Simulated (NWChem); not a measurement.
Species: GaH₃O₂F₂; SMILES of its parts O.[OH][Ga]([F])[F]

```xyz
8

Ga     0.0132     0.1894     0.1319
F      1.6482    -0.2888     0.6327
F     -0.1905     1.7861    -0.5936
O     -1.3875    -0.6596     0.9146
H     -2.1461    -0.0669     1.0638
O     -0.0363    -1.2992    -1.3441
H     -0.7687    -1.7930    -0.9033
H      0.7771    -1.8182    -1.1658
```
Atoms are numbered in this order, from 1.

Program: NWChem. Coordinates come from a PBE-D3(BJ)/def2-SVP optimisation. B3LYP is NWChem's, with the RPA form of VWN correlation. Ions are spin-unrestricted doublets at the neutral geometry; other ion states weren't tried.

Q: Among these, which level gives the lowest value of “ΔSCF minus −ε(HOMO) (eV)”?
(A) PBE/def2-SVP
(B) B3LYP/def2-SVP
(C) Hartree-Fock/def2-SVP

A: C, Hartree-Fock/def2-SVP. Values: Hartree-Fock/def2-SVP -3.11; B3LYP/def2-SVP 3.07; PBE/def2-SVP 3.96
